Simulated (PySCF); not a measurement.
Compound: C2H8GeN2.
Geometry (PBE0-D3(BJ)/def2-SVP, Å), atoms numbered from 1 in this order:
```xyz
13
C2H8GeN2 angstrom
C     -2.1147   -0.4172   -0.3661
C     -1.3621    0.7809    0.1233
N     -0.0866    0.8867    0.1613
N      0.6856   -0.1229   -0.2604
Ge     2.5116    0.0785   -0.1397
H     -3.1986   -0.2686   -0.2774
H     -1.8929   -0.6338   -1.4274
H     -1.8544   -1.3250    0.2091
H     -1.9147    1.6554    0.4831
H      0.2471   -0.9797   -0.5971
H      2.9438    1.3292   -0.9212
H      2.9443    0.1990    1.3325
H      3.0869   -1.2022   -0.7712
```

Computed, not measured: PySCF, PBE0-D3(BJ)/def2-SVP geometry optimisation, gas phase.

Take the most abundant isotopes and a rigid rotor. The values belong to one conformer with, in the numbering `[CH3:1]/[CH:2]=[N:3]\[NH:4][GeH3:5]`, C2–N3–N4–Ge5 -179°.

Problem. What are A, B and C (MHz)?

Solution. Ia = 35.69, Ib = 428.21, Ic = 454.29 u·Å²; 505379 MHz·u·Å²/I gives A = 14162, B = 1180, C = 1112 MHz.

Problem. What kind of rotor is it?

Solution. A near-prolate asymmetric top; Ray's κ = -0.990.

Problem. Is it planar, by Δ = Ic − Ia − Ib?

Solution. Not planar: Δ = Ic − Ia − Ib = -9.60 u·Å². For a rigid frame Δ = −2 Σ m c², so Σ m c² = 4.80 u·Å² lies off the ab plane: 4.79 from hydrogen and 0.01 from heavier atoms. The atom farthest from that plane is 1.32 Å away.

Problem. Give the other two planar moments, Paa and Pbb, and the rms extents of the mass along the axes.

Solution. Paa = Σ m a² = (Ib + Ic − Ia)/2 = 423.41 and Pbb = Σ m b² = (Ia + Ic − Ib)/2 = 30.88 u·Å². With the mass M = 133.99 u, the rms extents √(P/M) along a, b and c are 1.78, 0.48, 0.19 Å.

Problem. Which types of transition are allowed, and where do some lines up to J = 3 fall?

Solution. The dipole components are |μa| = 0.45 D, |μb| = 1.89 D, |μc| = 0.02 D. The squared components, which scale the intensities, stand as 0.06 : 1.00 : 0.00 (a : b : c). Some lines, for components of 0.1 D or more:

```csv
type,branch,"J(Ka,Kc)",MHz,lower level (cm⁻¹)
a,Q,"3(1,2) ← 3(1,3)",407,0.886
a,R,"1(0,1) ← 0(0,0)",2293,0.000
a,R,"2(1,2) ← 1(1,1)",4518,0.510
a,R,"2(0,2) ← 1(0,1)",4585,0.076
a,R,"3(1,3) ← 2(1,2)",6776,0.660
a,R,"3(0,3) ← 2(0,2)",6877,0.229
a,R,"3(2,2) ← 2(2,1)",6878,1.966
a,R,"3(2,1) ← 2(2,0)",6879,1.966
b,Q,"1(1,0) ← 1(0,1)",13050,0.076
b,Q,"2(1,1) ← 2(0,2)",13118,0.229
b,R,"1(1,1) ← 0(0,0)",15275,0.000
b,R,"3(1,3) ← 2(0,2)",19691,0.229
b,Q,"3(2,1) ← 3(1,2)",38846,0.900
b,Q,"2(2,1) ← 2(1,2)",39149,0.660
b,R,"2(2,1) ← 1(1,0)",43599,0.512
b,R,"2(2,0) ← 1(1,1)",43667,0.510
b,R,"3(2,2) ← 2(1,1)",45824,0.667
b,Q,"3(3,0) ← 3(2,1)",65078,2.196
b,Q,"3(3,1) ← 3(2,2)",65079,2.195
b,R,"3(3,1) ← 2(2,0)",71957,1.966
b,R,"3(3,0) ← 2(2,1)",71957,1.966
```

PBE0-D3(BJ)/def2-SVP frequencies: not computed here. These are rigid-rotor constants of the computed structure; measured ground-state constants (B0) also hold zero-point vibration. A rigid rotor knows nothing of internal rotation, which can split or shift real lines. Quadrupole hyperfine structure (14N) is left out.

The PBE0-D3(BJ)/def2-SVP geometry optimisation behind this (13 atoms in its input) took 62 s of wall time on one thread of AMD EPYC 9R14, with a peak memory of 0.54 GiB. The host was shared with other jobs, which can slow a run.
